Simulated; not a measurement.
Reactions of `C[O][Y]([NH2])[NH2]`.

Gas-phase electronic energies from the program, PBE0-D4/def2-TZVP geometries. CCSD(T)/CBS is the MP2 limit (def2-TZVPP, def2-QZVPP) plus CCSD(T) − MP2 in def2-TZVPP, frozen cores. This one scheme is used for every species. Functionals use def2-TZVPP. B3LYP here is the variant with VWN-RPA as its local correlation; programs differ in this. Elements past krypton have def2 core potentials. For Ge, In, W, Y outer-core shells are correlated without core-valence functions, which leaves a few kJ/mol of doubt a bond. Scalar relativity is left out up to krypton. One conformer a species, not always the lowest.

```tsv
reaction	B2PLYP (kcal/mol)	B3LYP-D4 (kcal/mol)	HF/CBS(def2) (kcal/mol)	CCSD(T)/CBS(def2) (kcal/mol)
`C[O][Y]([NH2])[NH2]` + `[CH3][W](=[O])(=[O])[Cl]` → `C[O][Y]([NH2])[Cl]` + `[CH3][W]([NH2])(=[O])=[O]`	-23.2	-24.4	-29.1	-24.1
`C[O][Y]([NH2])[NH2]` + `[CH3][In]([OH])[F]` → `[NH2][Y]([NH2])[OH]` + `C[O][In]([CH3])[F]`	0.4	0.1	0.5	-0.1
`C[O][Y]([NH2])[NH2]` + `CN[SiH2]N` → `[NH2][Y]([NH2])[NH2]` + `CN[SiH2]OC`	8.5	7.9	8.5	8.0
`C[O][Y]([NH2])[NH2]` + `[CH3][GeH3]` → `[CH3][Y]([NH2])[NH2]` + `C[O][GeH3]`	40.3	39.8	38.5	40.0
`C[O][Y]([NH2])[NH2]` + `BN` → `BNC` + `[NH2][Y]([NH2])[OH]`	-5.0	-4.8	-3.6	-6.1
`C[O][Y]([NH2])[NH2]` + `N[SiH](F)Cl` → `[NH2][Y]([NH2])[Cl]` + `CO[SiH](N)F`	-17.5	-17.7	-23.5	-17.7
`C[O][Y]([NH2])[NH2]` + `N[SiH](N)F` → `[NH2][Y]([NH2])[F]` + `CO[SiH](N)N`	-1.3	-2.9	-0.9	-1.6
`C[O][Y]([NH2])[NH2]` + `B[SiH](F)OC` → `C[O][Y]([NH2])[O]C` + `B[SiH](N)F`	-10.5	-10.5	-9.0	-9.9
`C[O][Y]([NH2])[NH2]` + `OC1=NC1` → `COC1=NC1` + `[NH2][Y]([NH2])[OH]`	-3.4	-3.3	-3.1	-4.1
```

Largest T1 diagnostic: 0.023, for `[CH3][W](=[O])(=[O])[Cl]`.

Wall times of runs on species here (6 to 14 atoms): PBE0-D4/def2-TZVPP single point (26 runs), 0.65 to 19 s each on 2 to 4 threads, plus one NVIDIA H100 GPU for 3 of the runs; PBE0-D4/def2-TZVP vibrational analysis (23 runs), 9 s to 9.1 min each on 2 to 4 threads. They ran on various AMD EPYC, Arm Neoverse and Intel Xeon processors (where recorded). Some hosts and some GPUs were shared, and the program was a development build.
